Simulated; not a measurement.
An input meant for (CdS)4 ring (Cd₄S₄) (charge 0, singlet; atoms displaced at random, 0.15 Å in each coordinate).

```yaml
crystal:
  periodic: [true, true, true]
  atoms:
    - {symbol: Cd, position_ang: [-1.175634, 0.909739, 1.844329]}
    - {symbol: Cd, position_ang: [-0.930052, 1.672485, -1.390965]}
    - {symbol: Cd, position_ang: [0.987472, -0.588152, -1.964307]}
    - {symbol: Cd, position_ang: [1.203889, -1.993456, 1.511493]}
    - {symbol: S, position_ang: [-1.990693, 2.649007, 0.900474]}
    - {symbol: S, position_ang: [0.169030, 1.074472, -3.268889]}
    - {symbol: S, position_ang: [1.963802, -2.582746, -1.174770]}
    - {symbol: S, position_ang: [0.244985, -1.168827, 3.432420]}
basis:
  gaussian: {orbitals: def2-SVP, fitting: {mean_field: cc-pVTZ-jkfit}}
hamiltonian: {xc: {name: r2SCANh}}
scf: {omitted_lower_state_checks: [starts]}
```

```sh
$ dft run in.yaml --threads 4 --pin off --events-out ev --progress --plain --max-ram 4787MiB
```

It prints (some lines left out):

```
Error: YAML parse error: error: line 2 column 3: crystal: missing field `lattice` (a structure is typed as `lattice` and `atoms`, a molecule's as `atoms` in Å alone, or read from a run's directory, `checkpoint`)
 --> <input>:2:3
1 | crystal:
2 |   periodic: [true, true, true]
3 |   atoms:
4 |     - {symbol: Cd, position_ang: [-1.175634, 0.909739, 1.844329]}
```

**Question.** What is wrong with this run?

**Answer.** The species is marked periodic without a cell. The input was rejected before any iteration.

Run time: the calculation behind this (8 atoms in its input) lasted 0.05 s of wall time on 4 threads of Arm Neoverse V2. The host was shared, so the time is rough. The program was a development build.
